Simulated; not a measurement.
Computed with an electronic-structure code on PBE0-D4/def2-TZVP structures; ΔE is electronic, products minus reactants. CCSD(T)/CBS adds triple-zeta CCSD(T) − MP2 to the extrapolated MP2 energy (def2 sets, frozen cores). Functionals use def2-TZVPP. For Ge outer-core shells are correlated without core-valence functions, which leaves a few kJ/mol of doubt a bond. Scalar relativity is left out up to krypton. Each species was taken in one conformer, which may not be the lowest.

Consider the redistribution: `F[Si]1(F)CO1` + `F[SiH2][CH2][GeH3]` → `F[Si]1([GeH3])CO1` + `FC[SiH2]F`.

| level | ΔE (eV) |
| --- | --- |
| r2SCAN-D4 | 2.34 |
| r2SCAN | 2.34 |

Task: What does CCSD(T)/CBS give? (An estimate is asked.)

Result: The calculation gave: +2.49 eV. The listed levels differ from it by -0.15, -0.15 eV.

Largest T1 diagnostic among the species: 0.013.

From PBE to PBE0 (25 % exact exchange), in def2-TZVPP and without D4, ΔE moves by +0.15 eV.

CCSD(T)/CBS has its own doubt, a few kJ/mol and more with outer-core shells, so smaller differences from it don't rank the levels.

Wall-clock times of runs on species here (7 to 11 atoms): PBE0-D4/def2-TZVPP single point (4 runs), 2.7 to 3.5 s each; PBE0-D4/def2-TZVP vibrational analysis (3 runs), 63 s to 2.2 min each. They ran on 2 to 4 threads of Arm Neoverse V1 or Arm Neoverse V2 (where recorded). Some hosts were shared with other jobs. The program was a development build.
